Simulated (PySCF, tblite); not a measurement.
Isomers of C6H6NOP, one GFN2-xTB conformer each. Single-point energies are computed at PBE0/pcSseg-1 (PySCF, gas phase, no added dispersion term), electronic only.

Question: Rank them by PBE0/pcSseg-1 energy, lowest first (kcal/mol).
A. `[CH2:1]=[CH:2][C:3]1=[CH:4][P@:5]1(=[O:6])[CH2:7][C:8]#[N:9]` with C1–C2–C3–C4 180°, C4–P5–C7–C8 -126°
B. `[CH3:1][C:2](=[O:3])[c:4]1[n:5][cH:6][cH:7][cH:8][p:9]1` with C1–C2–C4–N5 0°
C. `[CH3:1][C:2](=[O:3])[c:4]1[cH:5][n:6][cH:7][cH:8][p:9]1` with C1–C2–C4–C5 0°
D. `[CH3:1][C:2](=[O:3])[c:4]1[cH:5][p:6][cH:7][cH:8][n:9]1` with C1–C2–C4–C5 180°
E. `[CH3:1][C:2](=[O:3])[c:4]1[cH:5][cH:6][p:7][cH:8][n:9]1` with C1–C2–C4–C5 180°
F. `[CH3:1][c:2]1[cH:3][n:4][cH:5][p:6][c:7]1[CH:8]=[O:9]` with P6–C7–C8–O9 180°

Answer: D (0.0), E (1.5), B (2.8), C (4.2), F (9.9), A (54.8).

As drawn, the lowest has an aromatic ring and a C=O bond, which the highest lacks; the highest has a three-membered ring, a C≡N group and a P=O bond, which the lowest lacks. Neighbours under 2.5 kcal/mol apart (CC(=O)c1cpccn1 and CC(=O)c1ccpcn1; CC(=O)c1ccpcn1 and CC(=O)c1ncccp1; CC(=O)c1ncccp1 and CC(=O)c1cnccp1) can change places with a better method, another conformer or zero-point energy. GFN2-xTB itself gives, in the same order: 1.8, 1.8, 0.0, 0.7, 5.9, 52.7. GFN2-xTB puts CC(=O)c1ncccp1 lowest instead; measured from each level's own lowest isomer, the values differ by up to 4.0 kcal/mol (Cc1cncpc1C=O: 5.9 against 9.9).

Which frontier levels, dipoles and rotational constants go with these structures?

```csv
SMILES,"HOMO (eV, PBE0/pcSseg-1)",LUMO (eV),dipole (D),"A, B, C (MHz)"
CC(=O)c1cpccn1,-7.31,-2.55,2.92,"3018, 1023, 767.6"
CC(=O)c1ccpcn1,-7.26,-2.76,1.79,"3513, 934.7, 741.6"
CC(=O)c1ncccp1,-7.01,-2.53,3.82,"2716, 1214, 843.1"
CC(=O)c1cnccp1,-7.58,-2.72,1.75,"2733, 1181, 828.7"
Cc1cncpc1C=O,-7.45,-2.87,0.92,"2309, 1327, 846.9"
C=CC1=C[P@]1(=O)CC#N,-7.76,-1.98,5.21,"1697, 1301, 911.6"
```

What happens when harmonic zero-point energies from GFN2-xTB frequencies are added?

```
              SMILES  ZPE (kcal/mol)  electronic (kcal/mol)  with ZPE (kcal/mol)
      CC(=O)c1cpccn1            66.3                    0.0                  0.0
      CC(=O)c1ccpcn1            66.3                    1.5                  1.5
      CC(=O)c1ncccp1            66.4                    2.8                  2.9
      CC(=O)c1cnccp1            66.5                    4.2                  4.4
        Cc1cncpc1C=O            66.3                    9.9                  9.8
C=CC1=C[P@]1(=O)CC#N            63.8                   54.8                 52.2
```

The zero-point energies span 2.7 kcal/mol. The order is unchanged.

As an exercise, what shares would exp(−E/RT) give at 500 K from these electronic energies alone (no entropy, no degeneracies)?

RT = 0.994 kcal/mol: CC(=O)c1cpccn1 77.5 %, CC(=O)c1ccpcn1 16.8 %, CC(=O)c1ncccp1 4.5 %, CC(=O)c1cnccp1 1.1 %, Cc1cncpc1C=O under 0.1 %, C=CC1=C[P@]1(=O)CC#N under 0.1 %.

Wall time of the runs with 15 atoms in the input, where recorded: PBE0/pcSseg-1 NMR shielding in PySCF (6 runs), 26 to 94 s each. They ran on one thread of Arm Neoverse V1 or Arm Neoverse V2 (where recorded). Some hosts were shared with other jobs, which can slow a run.
